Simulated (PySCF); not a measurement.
The PySCF input:
```python
from pyscf import gto, scf, dft

mol = gto.Mole()
mol.atom = '''
    C     0.15683431    2.53425652   -0.34785853
    O    -0.53708415    1.31730493   -0.09618469
    B    -0.12483788    0.08001048    0.00055359
    O    -0.80250431   -1.02543469    0.18071736
    C    -2.22288310   -1.16389613    0.26844763
    O     1.38032908   -0.19975549   -0.13585076
    C     1.90550999   -1.52900677    0.09327589
    H     0.84460794    2.42826681   -1.18766603
    H     0.69494662    2.85168721    0.54740565
    H    -0.59875153    3.27995768   -0.59103949
    H    -2.71528689   -0.19472882    0.22236326
    H    -2.44643146   -1.65871481    1.21278740
    H    -2.54765464   -1.79182191   -0.56050416
    H     1.94869990    0.47036884    0.27633700
    H     2.91138608   -1.57342308   -0.32151260
    H     1.91459255   -1.77025310    1.15555638
    H     1.25538843   -2.22643081   -0.42914037
'''
mol.basis = 'def2-svp'
mol.charge = 1
mol.verbose = 4
mol.build()

mf = dft.RKS(mol)
mf.xc = 'bhandhlyp'
mf.kernel()
```

Q: What does this run give for the HOMO-LUMO gap, number of basis functions, total energy, Mulliken (on the basis functions themselves) charges in atom order, HOMO energy, nuclear repulsion energy?

A: 
```
Quantity                                                                                                                                                                                                                         Value
------------------------------------------------------------------  ------------------------------------------------------------------------------------------------------------------------------------------------------------------
HOMO-LUMO gap                                                                                                                                                                                                                 10.99 eV
number of basis functions                                                                                                                                                                                                          148
total energy                                                                                                                                                                                                              -370.2262 Eh
Mulliken (on the basis functions themselves) charges in atom order  C1 0.15, O2 -0.27, B3 0.30, O4 -0.29, C5 0.19, O6 -0.25, C7 0.14, H8 0.06, H9 0.06, H10 0.10, H11 0.07, H12 0.08, H13 0.08, H14 0.28, H15 0.10, H16 0.10, H17 0.12
HOMO energy                                                                                                                                                                                                                  -14.58 eV
nuclear repulsion energy                                                                                                                                                                                                   325.2019 Eh
```
